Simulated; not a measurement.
Reaction (redistribution): `C[Se][AlH2]` + `O=C([SiH3])O[SiH3]` → `[AlH2][Se][SiH3]` + `CC(=O)O[SiH3]`

Calculated with an electronic-structure code (gas phase, PBE0-D4/def2-TZVP geometries, no zero-point term in ΔE). CCSD(T)/CBS is the MP2 limit (def2-TZVPP, def2-QZVPP) plus CCSD(T) − MP2 in def2-TZVPP, frozen cores. DFT in def2-TZVPP. For Se outer-core shells are correlated without core-valence functions, which leaves a few kJ/mol of doubt a bond. Scalar relativity is left out up to krypton.

```
             species  ωB97X-V energy (Eh)
       `C[Se][AlH2]`          -2684.86939
`O=C([SiH3])O[SiH3]`           -771.12435
  `[AlH2][Se][SiH3]`          -2936.23912
     `CC(=O)O[SiH3]`           -519.80164
```

(1) Work out ΔE.

Largest T1 diagnostic among the species: 0.016.

## Answers

(1) ΔE = (-2936.23912) + (-519.80164) − (-2684.86939) − (-771.12435) = -0.04702 Eh = -29.5 kcal/mol. CCSD(T)/CBS gives -29.4 kcal/mol.

From PBE to PBE0 (25 % exact exchange), in def2-TZVPP and without D4, ΔE moves by −2.9 kcal/mol. In def2-TZVPP, CCSD(T) changes the Hartree–Fock value by +3.9 kcal/mol (the triples alone add +0.8 kcal/mol) and MP2 changes it by +2.8 kcal/mol.

Wall times of runs on species here (8 to 11 atoms): PBE0-D4/def2-TZVPP single point (4 runs), 2.6 to 4.4 s each; PBE0-D4/def2-TZVP vibrational analysis (3 runs), 98 s to 2.5 min each. They ran on 2 to 4 threads of Arm Neoverse V1 (where recorded). Some hosts were shared, so the times are rough. The program was a development build.
